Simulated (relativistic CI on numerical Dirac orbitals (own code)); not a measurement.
# Inner-shell lines of Es⁶⁴⁺

Calculated at this level of theory: Dirac-Coulomb-Breit CI, separate exchange-only KLI orbitals for each configuration, model QED (radiative potential, 1s self-energy scaled to tabulated hydrogen-like ionisation energies), valence Slater integrals scaled by 0.9 (own radial code, finite nucleus).

Configurations in the expansion (outside the closed core [Ar]): 3d¹⁰4s²4p⁵, 3d⁹4s²4p⁶, 3d⁹4s²4p⁵4f, 3d⁹4s²4p⁵5p, 3d⁹4s4p⁶4f, 3d⁹4s4p⁶5p, 3d¹⁰4s4p⁶. Levels of other configurations are missing.

The table holds the strongest lines. The upper levels have an inner-shell vacancy. Auger decay, open to those above the ionisation limit, is not computed, and radiative decays to configurations outside the model are missing too. Absolute energies can be off by a few tenths of a per cent, and at this charge the scaling can make term splittings too narrow, so close lines can change order. LS names give the leading component, which can be well under half, for lower levels too. Brackets number the levels in order of energy.

```
  λ (Å)                    Upper                  Lower   A (s⁻¹)  gA (s⁻¹)
3.62576      3d⁹4s²4p⁶ ²D3/2 [5]  3d¹⁰4s²4p⁵ ²P°1/2 [2]  2.78e+13  1.11e+14
3.42852      3d⁹4s²4p⁶ ²D5/2 [4]  3d¹⁰4s²4p⁵ ²P°3/2 [1]  2.01e+13  1.21e+14
2.92465   3d⁹4s²4p⁵4f ⁴P1/2 [13]  3d¹⁰4s²4p⁵ ²P°3/2 [1]  1.17e+13  2.33e+13
2.88192   3d⁹4s²4p⁵4f ²D5/2 [46]  3d¹⁰4s²4p⁵ ²P°3/2 [1]  1.01e+15  6.03e+15
2.88102   3d⁹4s²4p⁵4f ²S1/2 [47]  3d¹⁰4s²4p⁵ ²P°3/2 [1]  1.02e+15  2.03e+15
2.87985   3d⁹4s²4p⁵4f ²P3/2 [48]  3d¹⁰4s²4p⁵ ²P°3/2 [1]  1.02e+15  4.08e+15
2.87974  3d⁹4s²4p⁵4f ²P1/2 [101]  3d¹⁰4s²4p⁵ ²P°1/2 [2]  1.05e+15  2.09e+15
2.87962  3d⁹4s4p⁶4f ²P°3/2 [125]    3d¹⁰4s4p⁶ ²S1/2 [3]  1.02e+15  4.09e+15
2.87907  3d⁹4s4p⁶4f ²P°1/2 [126]    3d¹⁰4s4p⁶ ²S1/2 [3]  1.01e+15  2.01e+15
  2.879  3d⁹4s²4p⁵4f ²D3/2 [102]  3d¹⁰4s²4p⁵ ²P°1/2 [2]  1.01e+15  4.06e+15
2.74952   3d⁹4s²4p⁵4f ⁴F3/2 [57]  3d¹⁰4s²4p⁵ ²P°3/2 [1]  7.14e+12  2.85e+13
2.73966   3d⁹4s²4p⁵4f ²S1/2 [62]  3d¹⁰4s²4p⁵ ²P°3/2 [1]  9.52e+14  1.90e+15
2.73862   3d⁹4s²4p⁵4f ²P3/2 [63]  3d¹⁰4s²4p⁵ ²P°3/2 [1]  7.58e+13  3.03e+14
2.73706   3d⁹4s²4p⁵4f ⁴P5/2 [67]  3d¹⁰4s²4p⁵ ²P°3/2 [1]  2.40e+14  1.44e+15
2.73678  3d⁹4s4p⁶4f ²P°3/2 [149]    3d¹⁰4s4p⁶ ²S1/2 [3]  5.50e+14  2.20e+15
 2.7364   3d⁹4s²4p⁵4f ²D5/2 [68]  3d¹⁰4s²4p⁵ ²P°3/2 [1]  9.96e+14  5.98e+15
2.73606   3d⁹4s²4p⁵4f ²P3/2 [69]  3d¹⁰4s²4p⁵ ²P°3/2 [1]  1.03e+15  4.11e+15
 2.7355  3d⁹4s4p⁶4f ²P°1/2 [151]    3d¹⁰4s4p⁶ ²S1/2 [3]  1.28e+15  2.56e+15
 2.7347  3d⁹4s²4p⁵4f ²D3/2 [136]  3d¹⁰4s²4p⁵ ²P°1/2 [2]  1.26e+15  5.06e+15
2.73335   3d⁹4s²4p⁵4f ²P1/2 [71]  3d¹⁰4s²4p⁵ ²P°3/2 [1]  3.50e+14  7.00e+14
2.73242  3d⁹4s4p⁶4f ²P°3/2 [154]    3d¹⁰4s4p⁶ ²S1/2 [3]  7.21e+14  2.89e+15
2.73185  3d⁹4s²4p⁵4f ²P1/2 [139]  3d¹⁰4s²4p⁵ ²P°1/2 [2]  1.29e+15  2.58e+15
2.73024   3d⁹4s²4p⁵4f ²D3/2 [76]  3d¹⁰4s²4p⁵ ²P°3/2 [1]  1.70e+14  6.82e+14
2.72939   3d⁹4s²4p⁵4f ²F5/2 [78]  3d¹⁰4s²4p⁵ ²P°3/2 [1]  1.40e+13  8.39e+13
2.28661  3d⁹4s²4p⁵5p ²D5/2 [172]  3d¹⁰4s²4p⁵ ²P°3/2 [1]  9.47e+12  5.68e+13
2.28638  3d⁹4s²4p⁵5p ²P3/2 [173]  3d¹⁰4s²4p⁵ ²P°3/2 [1]  1.10e+13  4.39e+13
2.28385  3d⁹4s4p⁶5p ²P°3/2 [223]    3d¹⁰4s4p⁶ ²S1/2 [3]  9.50e+12  3.80e+13
2.28315  3d⁹4s²4p⁵5p ²D3/2 [213]  3d¹⁰4s²4p⁵ ²P°1/2 [2]  1.02e+13  4.09e+13
2.26596  3d⁹4s²4p⁵5p ⁴D3/2 [182]  3d¹⁰4s²4p⁵ ²P°3/2 [1]  6.29e+12  2.52e+13
2.26404  3d⁹4s²4p⁵5p ⁴D3/2 [185]  3d¹⁰4s²4p⁵ ²P°3/2 [1]  6.94e+12  2.78e+13
2.26389  3d⁹4s²4p⁵5p ²D5/2 [186]  3d¹⁰4s²4p⁵ ²P°3/2 [1]  1.27e+13  7.60e+13
2.26211  3d⁹4s4p⁶5p ⁴D°1/2 [230]    3d¹⁰4s4p⁶ ²S1/2 [3]  1.31e+13  2.62e+13
2.26183  3d⁹4s²4p⁵5p ²D3/2 [217]  3d¹⁰4s²4p⁵ ²P°1/2 [2]  1.03e+13  4.14e+13
2.26176  3d⁹4s4p⁶5p ²P°3/2 [231]    3d¹⁰4s4p⁶ ²S1/2 [3]  1.31e+13  5.24e+13
2.26061  3d⁹4s²4p⁵5p ²P1/2 [218]  3d¹⁰4s²4p⁵ ²P°1/2 [2]  1.33e+13  2.65e+13
```

Cost: the run behind this took 0.34 s (wall time) on one thread (processor not recorded).
